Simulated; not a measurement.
Reactions of CH6BFO2Si, SMILES `B[Si](O)(F)OC`.

Calculated with an electronic-structure code (gas phase, PBE0-D4/def2-TZVP geometries, no zero-point term in ΔE). CBS: MP2 limit from def2 TZ/QZ plus the TZ coupled-cluster correction, frozen cores. This one scheme is used for every species. Functionals use def2-TZVPP. B3LYP here is the variant with VWN-RPA as its local correlation; programs differ in this. def2 core potentials past Kr. For Se, Sn outer-core shells are correlated without core-valence functions, which leaves a few kJ/mol of doubt a bond. Scalar relativity is left out up to krypton. One conformer a species, not always the lowest.

```tsv
reaction	ωB97M-V (kJ/mol)	B3LYP-D4 (kJ/mol)	CCSD/CBS(def2) (kJ/mol)	CCSD(T)/CBS(def2) (kJ/mol)
`B[Si](O)(F)OC` + `F[SiH]1CN1` → `C[C@@H]1N[Si@@H]1F` + `B[Si](O)(O)F`	-63	-59	-66	-68
`B[Si](O)(F)OC` + `BO` → `BOB` + `CO[SiH](O)F`	-140	-138	-140	-139
`B[Si](O)(F)OC` + `C[SiH](F)[SiH3]` → `B[Si](C)(F)[SiH3]` + `CO[SiH](O)F`	-7	-7	-6	-7
`B[Si](O)(F)OC` + `NC[SiH3]` → `B[SiH2]CN` + `CO[SiH](O)F`	-3	-2	-5	-5
`B[Si](O)(F)OC` + `[SiH3][SiH2][SeH]` → `B[Se][SiH2][SiH3]` + `CO[SiH](O)F`	-117	-115	-118	-121
`B[Si](O)(F)OC` + `N[SiH2][SiH2]F` → `B[SiH](N)[SiH2]F` + `CO[SiH](O)F`	-12	-12	-12	-12
`B[Si](O)(F)OC` + `FB(F)S` → `CSB(F)F` + `B[Si](O)(O)F`	-46	-42	-47	-49
`B[Si](O)(F)OC` + `[CH3][SnH2][F]` → `B[CH2][SnH2][F]` + `CO[SiH](O)F`	-61	-56	-58	-60
```

Largest T1 diagnostic: 0.014, for `BO`.

Wall-clock times of runs on species here (5 to 13 atoms): PBE0-D4/def2-TZVPP single point (19 runs), 0.65 to 5.5 s each on 2 to 4 threads; PBE0-D4/def2-TZVP vibrational analysis (15 runs), 13 s to 3.7 min each on 2 to 4 threads, plus one NVIDIA H100 GPU for one of the runs. They ran on various AMD EPYC, Arm Neoverse and Intel Xeon processors (where recorded). Some hosts and some GPUs were shared, so the times are rough. The program was a development build.
